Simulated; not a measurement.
Consider the redistribution: `C=[CH][Ge]([F])([F])[F]` + `O=C=[N][AlH][Cl]` → `O=C=[N][Ge]([F])([F])[F]` + `C=[CH][AlH][Cl]`.

Calculated with an electronic-structure code (gas phase, PBE0-D4/def2-TZVP geometries, no zero-point term in ΔE). CCSD(T)/CBS adds triple-zeta CCSD(T) − MP2 to the extrapolated MP2 energy (def2 sets, frozen cores). DFT in def2-TZVPP. B3LYP here is the variant with VWN-RPA as its local correlation; programs differ in this. HSE06 is defined as in plane-wave codes. For Ge outer-core shells are correlated without core-valence functions, which leaves a few kJ/mol of doubt a bond. Scalar relativity is left out up to krypton. Each species was taken in one conformer, which may not be the lowest.

```tsv
level	ΔE (kJ/mol)	difference from CCSD(T)/CBS
LDA (SPW92)	108.2	0.8
PBE-D4	104.7	-2.7
revPBE-D4	102.0	-5.4
BLYP-D4	109.2	1.8
B97M-V	103.0	-4.4
PBE0-D4	104.2	-3.2
r2SCANh-D4	106.5	-0.9
r2SCAN0-D4	106.2	-1.2
HSE06-D4	103.7	-3.7
BHLYP-D4	108.6	1.2
CAM-B3LYP-D4	110.2	2.8
ωB97X-V	104.6	-2.8
ωB97M-V	105.5	-1.9
PBE-QIDH	103.1	-4.3
PBE	105.7	-1.7
revPBE	104.6	-2.8
BLYP	111.4	4.0
PBE0	105.1	-2.3
B3LYP	110.9	3.5
r2SCANh	106.7	-0.7
r2SCAN0	106.5	-0.9
HSE06	104.6	-2.8
CAM-B3LYP	111.1	3.7
LC-ωPBE	107.3	-0.1
RPA@PBE/def2-TZVPP	98.1	-9.3
HF/def2-SVP	114.8	7.4
MP2/def2-SVP	104.5	-2.9
CCSD/def2-SVP	106.1	-1.3
CCSD(T)/def2-SVP	104.3	-3.1
HF/def2-TZVPP	103.9	-3.5
MP2/def2-TZVPP	103.1	-4.3
SCS-MP2/def2-TZVPP	102.3	-5.1
CCSD/def2-TZVPP	103.3	-4.1
CCSD(T)/def2-TZVPP	101.8	-5.6
HF/def2-QZVPP	102.9	-4.5
MP2/def2-QZVPP	106.0	-1.4
SCS-MP2/def2-QZVPP	104.8	-2.6
HF/CBS(def2)	102.8	-4.6
MP2/CBS(def2)	108.7	1.3
CCSD/CBS(def2)	108.9	1.5
CCSD(T)/CBS	107.4	0
```

Largest T1 diagnostic among the species: 0.015.

Leaving LDA and LC-ωPBE aside and taking each functional with its dispersion term where it has one, the values spread over 8.2 kJ/mol, from revPBE-D4 to CAM-B3LYP-D4. At CCSD(T), def2-SVP lies −3.1 kJ/mol from the extrapolated value and def2-TZVPP −5.6 kJ/mol.

CCSD(T)/CBS has its own doubt, a few kJ/mol and more with outer-core shells, so smaller differences from it don't rank the levels.

Wall times of runs on species here (6 to 9 atoms): BLYP-D4/def2-TZVPP single point (4 runs), 1.3 to 3.2 s each on 2 to 4 threads; PBE0-D4/def2-TZVPP single point (4 runs), 2.1 to 3.5 s each on 2 to 4 threads; HSE06-D4/def2-TZVPP single point, 3.8 s on 2 threads; CCSD(T)/def2-SVP single point (4 runs), 2.5 to 9 s each on 2 to 4 threads; wB97M-V/def2-TZVPP single point (4 runs), 6.5 to 12 s each on 2 to 4 threads; PBE0-D4/def2-TZVP vibrational analysis (4 runs), 1.7 to 2.1 min each on 2 to 4 threads. The processor was Intel Xeon Platinum 8488C (where recorded). Some hosts were shared, so the times are rough. The program was a development build.
